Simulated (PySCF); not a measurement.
PySCF job for GeCl2, SMILES [Cl][Ge][Cl] (connectivity only; charge and spin as stated), neutral, multiplicity 1, PBE/def2-TZVPD. Geometry optimised at PBE0-D3(BJ)/def2-TZVP. The isomer is the one that the SMILES or the coordinates give; other isomers of the formula were not compared.

```python
import numpy as np
from pyscf import gto, scf, dft, lo
from pyscf.data import radii
from pyscf.prop.polarizability import rks as pol

mol = gto.M(
    atom='''
    Ge    0.00000000    0.00000000    0.72231599
    Cl    0.00000000   -1.67132113   -0.67982681
    Cl    0.00000000    1.67132113   -0.67982681
    ''',
    basis='def2-TZVPD',
    charge=0,
    spin=0,
    symmetry=True,
    max_memory=1600,
    verbose=4,
)
mf = dft.RKS(mol, xc='pbe').density_fit(auxbasis='def2-universal-jkfit')
mf.grids.level = 3
mf.conv_tol = 1e-10
mf.max_cycle = 100
mf.kernel()
mf.analyze()

# [left out here: the lines that compute and print the populations, bond orders and multipoles]
```

It prints:

```
PySCF version 2.14.0

[INPUT] verbose = 4
[INPUT] num. atoms = 3
[INPUT] num. electrons = 66
[INPUT] charge = 0
[INPUT] spin (= nelec alpha-beta = 2S) = 0
[INPUT] symmetry True subgroup None
[INPUT] Mole.unit = angstrom
[INPUT] Symbol           X                Y                Z      unit          X                Y                Z       unit  Magmom
[INPUT]  1 Ge     0.000000000000   0.000000000000   0.722315990000 AA    0.000000000000   0.000000000000   1.364979396494 Bohr   0.0
[INPUT]  2 Cl     0.000000000000  -1.671321130000  -0.679826810000 AA    0.000000000000  -3.158339201899  -1.284686483037 Bohr   0.0
[INPUT]  3 Cl     0.000000000000   1.671321130000  -0.679826810000 AA    0.000000000000   3.158339201899  -1.284686483037 Bohr   0.0

nuclear repulsion = 309.662978894501
point group symmetry = C2v
symmetry origin: [0.00000000e+00 0.00000000e+00 4.00850994e-09]
symmetry axis x: [-1. -0. -0.]
symmetry axis y: [0. 1. 0.]
symmetry axis z: [0. 0. 1.]
num. orbitals of irrep A1 = 55
num. orbitals of irrep A2 = 21
num. orbitals of irrep B1 = 27
num. orbitals of irrep B2 = 43
number of shells = 50
number of NR pGTOs = 250
number of NR cGTOs = 146
basis = def2-TZVPD
ecp = {}


[settings echo left out]
init E= -2996.31126033862
HOMO (A1) = -0.260571389420274  LUMO (B1) = -0.116924865664615  gap/eV = 3.90882
cycle= 1 E= -2996.72890311633  delta_E= -0.418  |g|= 0.935  |ddm|= 1.52
HOMO (B2) = -0.215106660466976  LUMO (B1) = -0.169820093110715  gap/eV = 1.23231
cycle= 2 E= -2996.14503308199  delta_E= 0.584  |g|= 1.88  |ddm|= 1.85
HOMO (A1) = -0.249048281604033  LUMO (B1) = -0.120314458499388  gap/eV = 3.50303
cycle= 3 E= -2996.80648181945  delta_E= -0.661  |g|= 0.319  |ddm|= 1.54
HOMO (A1) = -0.257536153523368  LUMO (B1) = -0.141655641060565  gap/eV = 3.15327
cycle= 4 E= -2996.83648502007  delta_E= -0.03  |g|= 0.0819  |ddm|= 0.353
HOMO (A1) = -0.260962651694189  LUMO (B1) = -0.143330635906967  gap/eV = 3.20093
cycle= 5 E= -2996.83830372477  delta_E= -0.00182  |g|= 0.0149  |ddm|= 0.0573
HOMO (A1) = -0.260069869614298  LUMO (B1) = -0.142108029959713  gap/eV = 3.20991
cycle= 6 E= -2996.83838555387  delta_E= -8.18e-05  |g|= 0.00317  |ddm|= 0.0212
HOMO (A1) = -0.259674374766014  LUMO (B1) = -0.141645635349544  gap/eV = 3.21173
cycle= 7 E= -2996.8383880568  delta_E= -2.5e-06  |g|= 0.00107  |ddm|= 0.00393
HOMO (A1) = -0.259773455248904  LUMO (B1) = -0.141729704347151  gap/eV = 3.21213
cycle= 8 E= -2996.83838833075  delta_E= -2.74e-07  |g|= 0.000134  |ddm|= 0.000847
HOMO (A1) = -0.259778290162387  LUMO (B1) = -0.141733233016614  gap/eV = 3.21217
cycle= 9 E= -2996.83838833626  delta_E= -5.5e-09  |g|= 4.57e-05  |ddm|= 0.000166
HOMO (A1) = -0.259775844488445  LUMO (B1) = -0.141730641649705  gap/eV = 3.21217
cycle= 10 E= -2996.83838833686  delta_E= -5.99e-10  |g|= 6.59e-06  |ddm|= 3.81e-05
HOMO (A1) = -0.259775822541449  LUMO (B1) = -0.141730360661183  gap/eV = 3.21218
cycle= 11 E= -2996.83838833688  delta_E= -2.23e-11  |g|= 6.93e-07  |ddm|= 7.68e-06
HOMO (A1) = -0.259775816376081  LUMO (B1) = -0.141730465695654  gap/eV = 3.21218
Extra cycle  E= -2996.83838833687  delta_E= 5.46e-12  |g|= 1.51e-06  |ddm|= 2.21e-06
converged SCF energy = -2996.83838833687
**** SCF Summaries ****
Total Energy =                       -2996.838388336873322
Nuclear Repulsion Energy =             309.662978894501009
One-electron Energy =                -4782.633166364905264
Two-electron Energy =                 1476.131799133530876
Two-electron Coulomb Energy =         1610.975622783006429
DFT Exchange-Correlation Energy =     -134.843823649475610
HOMO-LUMO gap [eV] =                     3.212177605231378
Wave-function symmetry = A1
occupancy for each irrep:     A1   A2   B1   B2
                              15    3    5   10
**** MO energy ****
MO #1 (A1 #1), energy= -397.12319754545 occ= 2
MO #2 (A1 #2), energy= -100.662231732096 occ= 2
MO #3 (B2 #1), energy= -100.662231150864 occ= 2
MO #4 (A1 #3), energy= -49.2264827880407 occ= 2
MO #5 (B1 #1), energy= -43.8416059077994 occ= 2
MO #6 (B2 #2), energy= -43.8397296149283 occ= 2
MO #7 (A1 #4), energy= -43.8390186917688 occ= 2
MO #8 (B2 #3), energy= -9.17690379320042 occ= 2
MO #9 (A1 #5), energy= -9.17690370369696 occ= 2
MO #10 (B2 #4), energy= -6.99632069014426 occ= 2
MO #11 (A1 #6), energy= -6.9963176021262 occ= 2
MO #12 (A2 #1), energy= -6.99303409864505 occ= 2
MO #13 (B1 #2), energy= -6.99303378491005 occ= 2
MO #14 (A1 #7), energy= -6.99087137189435 occ= 2
MO #15 (B2 #5), energy= -6.99087102378748 occ= 2
MO #16 (A1 #8), energy= -6.02825841587119 occ= 2
MO #17 (B1 #3), energy= -4.24756174345176 occ= 2
MO #18 (B2 #6), energy= -4.24252233241699 occ= 2
MO #19 (A1 #9), energy= -4.23983997448787 occ= 2
MO #20 (A1 #10), energy= -1.15173193073906 occ= 2
MO #21 (A2 #2), energy= -1.15009658353018 occ= 2
MO #22 (B1 #4), energy= -1.14800086561227 occ= 2
MO #23 (B2 #7), energy= -1.14675729207519 occ= 2
MO #24 (A1 #11), energy= -1.14416248358612 occ= 2
MO #25 (A1 #12), energy= -0.763728499823007 occ= 2
[...]
MO #106 (A1 #41), energy= 1.87766408083438 occ= 0
MO #107 (A2 #15), energy= 1.88259008765912 occ= 0
MO #108 (B2 #32), energy= 1.89887973511276 occ= 0
MO #109 (A1 #42), energy= 1.90958405928201 occ= 0
MO #110 (A2 #16), energy= 1.99234876845381 occ= 0
MO #111 (B1 #21), energy= 1.99432512990728 occ= 0
MO #112 (B2 #33), energy= 1.99701336253861 occ= 0
MO #113 (A1 #43), energy= 1.99794089774442 occ= 0
MO #114 (A2 #17), energy= 1.9988715406072 occ= 0
MO #115 (B2 #34), energy= 2.00852792714707 occ= 0
MO #116 (A1 #44), energy= 2.01673661830382 occ= 0
MO #117 (B1 #22), energy= 2.06279875557334 occ= 0
MO #118 (B1 #23), energy= 2.17811305197237 occ= 0
MO #119 (A1 #45), energy= 2.20085222063843 occ= 0
MO #120 (A2 #18), energy= 2.22083754962133 occ= 0
MO #121 (B2 #35), energy= 2.22413207592931 occ= 0
MO #122 (B1 #24), energy= 2.23428891103295 occ= 0
MO #123 (A2 #19), energy= 2.2648418347761 occ= 0
MO #124 (A1 #46), energy= 2.28316973995222 occ= 0
MO #125 (B2 #36), energy= 2.30791340649135 occ= 0
MO #126 (B2 #37), energy= 2.36514015779754 occ= 0
MO #127 (A1 #47), energy= 2.36839582283898 occ= 0
MO #128 (A1 #48), energy= 2.53826295151059 occ= 0
MO #129 (A1 #49), energy= 2.64837288423619 occ= 0
MO #130 (B1 #25), energy= 2.67356219404023 occ= 0
MO #131 (B2 #38), energy= 2.67766990535868 occ= 0
MO #132 (A2 #20), energy= 2.729703733781 occ= 0
MO #133 (B2 #39), energy= 2.79338905771301 occ= 0
MO #134 (A1 #50), energy= 2.85552237459315 occ= 0
MO #135 (B1 #26), energy= 3.62165142907008 occ= 0
MO #136 (A1 #51), energy= 4.03581508200817 occ= 0
MO #137 (B2 #40), energy= 4.53398870747886 occ= 0
MO #138 (A1 #52), energy= 5.1974746994966 occ= 0
MO #139 (B1 #27), energy= 10.5805113477239 occ= 0
MO #140 (A2 #21), energy= 10.5850046378648 occ= 0
MO #141 (B2 #41), energy= 10.6186478165543 occ= 0
MO #142 (A1 #53), energy= 10.6286746478995 occ= 0
MO #143 (A1 #54), energy= 10.8899225945489 occ= 0
MO #144 (B2 #42), energy= 10.939510543545 occ= 0
MO #145 (B2 #43), energy= 24.9335886322541 occ= 0
MO #146 (A1 #55), energy= 24.9800440107125 occ= 0
 ** Mulliken pop on meta-lowdin orthogonal AOs  **
 ** Mulliken pop  **
pop of  0 Ge 1s           1.99998
pop of  0 Ge 2s           1.99966
pop of  0 Ge 3s           1.99889
pop of  0 Ge 4s           1.83854
pop of  0 Ge 5s           0.01006
pop of  0 Ge 6s           0.00091
pop of  0 Ge 7s           0.00039
pop of  0 Ge 2px          1.99995
pop of  0 Ge 2py          1.99995
pop of  0 Ge 2pz          1.99995
pop of  0 Ge 3px          1.99978
pop of  0 Ge 3py          1.99977
pop of  0 Ge 3pz          1.99979
pop of  0 Ge 4px          0.31903
pop of  0 Ge 4py          0.51636
pop of  0 Ge 4pz          0.76270
pop of  0 Ge 5px          0.00147
pop of  0 Ge 5py          0.01182
pop of  0 Ge 5pz          0.00479
pop of  0 Ge 6px          0.00011
pop of  0 Ge 6py          0.00026
pop of  0 Ge 6pz          0.00020
pop of  0 Ge 3dxy         1.99930
pop of  0 Ge 3dyz         1.99907
pop of  0 Ge 3dz^2        1.99929
pop of  0 Ge 3dxz         1.99933
pop of  0 Ge 3dx2-y2      1.99920
pop of  0 Ge 4dxy         0.00371
pop of  0 Ge 4dyz         0.00463
pop of  0 Ge 4dz^2        0.00433
pop of  0 Ge 4dxz         0.00284
pop of  0 Ge 4dx2-y2      0.00432
pop of  0 Ge 5dxy         0.00234
pop of  0 Ge 5dyz         0.00143
pop of  0 Ge 5dz^2        0.00282
pop of  0 Ge 5dxz         0.00206
pop of  0 Ge 5dx2-y2      0.00237
pop of  0 Ge 6dxy         0.00005
pop of  0 Ge 6dyz         0.00053
pop of  0 Ge 6dz^2        0.00007
pop of  0 Ge 6dxz         0.00005
pop of  0 Ge 6dx2-y2      0.00014
pop of  0 Ge 7dxy         0.00008
pop of  0 Ge 7dyz         0.00006
pop of  0 Ge 7dz^2        0.00017
pop of  0 Ge 7dxz         0.00006
pop of  0 Ge 7dx2-y2      0.00022
pop of  0 Ge 4f-3         0.00042
pop of  0 Ge 4f-2         0.00073
pop of  0 Ge 4f-1         0.00084
pop of  0 Ge 4f+0         0.00043
pop of  0 Ge 4f+1         0.00012
pop of  0 Ge 4f+2         0.00119
pop of  0 Ge 4f+3         0.00050
pop of  1 Cl 1s           1.99999
pop of  1 Cl 2s           1.99963
pop of  1 Cl 3s           1.89149
pop of  1 Cl 4s           0.00289
pop of  1 Cl 5s           0.00123
pop of  1 Cl 6s           0.00043
pop of  1 Cl 2px          1.99989
pop of  1 Cl 2py          1.99988
pop of  1 Cl 2pz          1.99989
pop of  1 Cl 3px          1.82941
pop of  1 Cl 3py          1.71459
pop of  1 Cl 3pz          1.78832
pop of  1 Cl 4px          0.00042
pop of  1 Cl 4py          0.00212
pop of  1 Cl 4pz          0.00173
pop of  1 Cl 5px          0.00018
pop of  1 Cl 5py          0.00034
pop of  1 Cl 5pz          0.00034
pop of  1 Cl 6px          0.00022
pop of  1 Cl 6py          0.00016
pop of  1 Cl 6pz          0.00024
pop of  1 Cl 7px          0.00003
pop of  1 Cl 7py          0.00008
pop of  1 Cl 7pz          0.00005
pop of  1 Cl 3dxy         0.00198
pop of  1 Cl 3dyz         0.00628
pop of  1 Cl 3dz^2        0.00231
pop of  1 Cl 3dxz         0.00148
pop of  1 Cl 3dx2-y2      0.00283
pop of  1 Cl 4dxy         0.00013
pop of  1 Cl 4dyz         0.00048
pop of  1 Cl 4dz^2        0.00036
pop of  1 Cl 4dxz         0.00021
pop of  1 Cl 4dx2-y2      0.00039
pop of  1 Cl 5dxy         0.00002
pop of  1 Cl 5dyz         0.00014
pop of  1 Cl 5dz^2        0.00019
pop of  1 Cl 5dxz         0.00006
pop of  1 Cl 5dx2-y2      0.00012
pop of  1 Cl 4f-3         0.00008
pop of  1 Cl 4f-2         0.00015
pop of  1 Cl 4f-1         0.00027
pop of  1 Cl 4f+0         0.00011
pop of  1 Cl 4f+1         0.00001
pop of  1 Cl 4f+2         0.00028
pop of  1 Cl 4f+3         0.00006
pop of  2 Cl 1s           1.99999
pop of  2 Cl 2s           1.99963
pop of  2 Cl 3s           1.89149
pop of  2 Cl 4s           0.00289
pop of  2 Cl 5s           0.00123
pop of  2 Cl 6s           0.00043
pop of  2 Cl 2px          1.99989
pop of  2 Cl 2py          1.99988
pop of  2 Cl 2pz          1.99989
pop of  2 Cl 3px          1.82941
pop of  2 Cl 3py          1.71459
pop of  2 Cl 3pz          1.78832
pop of  2 Cl 4px          0.00042
pop of  2 Cl 4py          0.00212
pop of  2 Cl 4pz          0.00173
pop of  2 Cl 5px          0.00018
pop of  2 Cl 5py          0.00034
pop of  2 Cl 5pz          0.00034
pop of  2 Cl 6px          0.00022
pop of  2 Cl 6py          0.00016
pop of  2 Cl 6pz          0.00024
pop of  2 Cl 7px          0.00003
pop of  2 Cl 7py          0.00008
pop of  2 Cl 7pz          0.00005
pop of  2 Cl 3dxy         0.00198
pop of  2 Cl 3dyz         0.00628
pop of  2 Cl 3dz^2        0.00231
pop of  2 Cl 3dxz         0.00148
pop of  2 Cl 3dx2-y2      0.00283
pop of  2 Cl 4dxy         0.00013
pop of  2 Cl 4dyz         0.00048
pop of  2 Cl 4dz^2        0.00036
pop of  2 Cl 4dxz         0.00021
pop of  2 Cl 4dx2-y2      0.00039
pop of  2 Cl 5dxy         0.00002
pop of  2 Cl 5dyz         0.00014
pop of  2 Cl 5dz^2        0.00019
pop of  2 Cl 5dxz         0.00006
pop of  2 Cl 5dx2-y2      0.00012
pop of  2 Cl 4f-3         0.00008
pop of  2 Cl 4f-2         0.00015
pop of  2 Cl 4f-1         0.00027
pop of  2 Cl 4f+0         0.00011
pop of  2 Cl 4f+1         0.00001
pop of  2 Cl 4f+2         0.00028
pop of  2 Cl 4f+3         0.00006
 [note: PySCF takes these on meta-Lowdin orbitals]
 ** Mulliken atomic charges  **
charge of    0Ge =      0.50296
charge of    1Cl =     -0.25148
charge of    2Cl =     -0.25148
Dipole moment(X, Y, Z, Debye):  0.00000, -0.00000,  1.84280
Mulliken charges [ 0.5655 -0.2828 -0.2828] spin [0. 0. 0.]
lowdin charges [ 0.1742 -0.0871 -0.0871] spin [0. 0. 0.]
meta_lowdin charges [ 0.503  -0.2515 -0.2515] spin [0. 0. 0.]
IAO charges [ 0.5299 -0.2649 -0.2649] spin [0. 0. 0.]
bond order Ge1-Cl2: Mayer 1.081, Wiberg (Lowdin) 2.217
bond order Ge1-Cl3: Mayer 1.081, Wiberg (Lowdin) 2.217
bond order Cl2-Cl3: Mayer 0.036, Wiberg (Lowdin) 0.432
dipole / D [0.     0.     1.8428] traceless quadrupole (Buckingham) / D A [[ 3.6379  0.      0.    ]
 [ 0.     -4.5646  0.    ]
 [ 0.      0.      0.9267]]
ESP charges [ 0.2902 -0.1451 -0.1451]
Isotropic polarizability 63.3998841728
Polarizability anisotropy 29.1315595459
```

The calculation finished and met its thresholds.
